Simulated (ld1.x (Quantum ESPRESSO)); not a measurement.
**Pseudopotential generation for N: TM, revPBE, non-relativistic.**

nitrogen, norm-conserving Troullier–Martins (Kleinman–Bylander form), made with ld1.x (Quantum ESPRESSO) 7.5 (revPBE, non-relativistic). Core [He], reference 2s1.5 2p3.5. Waves: 2s (bound): rc 0.95 bohr; 2p (bound): rc 2.05 bohr; 3d channel at 0.45 Ry: rc 1.85 bohr. Local part: all-electron potential smoothed inside 1.55 bohr (lloc = -1). Core correction: none.

All-electron outer shells of the reference configuration (revPBE, non-relativistic, ld1.x):

```csv
shell,level (eV),outermost node (bohr),outermost maximum (bohr)
2s,-18.82,0.32,1.02
2p,-7.26,–,0.98
```

What the tests gave:

```json
{
  "Cutoffs needed": "50 Ry and 140 Ry (the cutoffs (Ry, on a coarse ladder) from which the occupation-weighted sum of valence levels, in a spherical-Bessel basis at the reference potential, stays within 10 and 1 mRy of its value at 400 Ry)",
  "Ghost test": "no extra level below or beside the all-electron valence levels (s, p, d, f tested) (spherical-Bessel basis up to 400 Ry, 20 bohr box)",
  "Largest excitation error": "+1992 meV (all-electron minus pseudo) for 2s2 2p0, out of 7 test configurations"
}
```

Generation and tests took about 0.86 s on one core of a shared server CPU.
